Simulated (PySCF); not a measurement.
Stationary points of AcOI

Computed with PySCF, B3LYP, basis Ac Stuttgart RSC 1997 with ECP60, O def2-SVP, I def2-SVP with ECP28 (scalar-relativistic core potentials, no spin–orbit coupling, density fitting).

Relaxations began from a few typed shapes. The search is not exhaustive: other isomers or separated fragments can lie lower, and high-lying points may rest on an excited occupation.

```csv
spin,group,bonds,angles,imaginary modes (cm⁻¹),ΔE (kJ/mol),ΔE with ZPE (kJ/mol)
singlet,Cs,"Ac–I 3.157 Å, Ac–O 1.960 Å",I–Ac–O 116.4°,none,0.0,0.0
singlet,C∞v,"Ac–I 3.270 Å, Ac–O 1.956 Å",I–Ac–O 180.0°,"61i, 61i",24.6,–
```

The lowest minimum found is the singlet Cs: Ac–I 3.157 Å, Ac–O 1.960 Å; I–Ac–O 116.4°.

Formally Ac is in oxidation state +3, with 0 electrons left for the f, d and s shells; the Mulliken f population is 0.45.

For the lowest minimum: spin–orbit coupling, left out here, can matter for elements this heavy.

Cost: of two timed runs behind this (inputs of 3 atoms), the shorter needed 56 s of wall time and the longer 2 min, on 4 threads (processor not recorded).
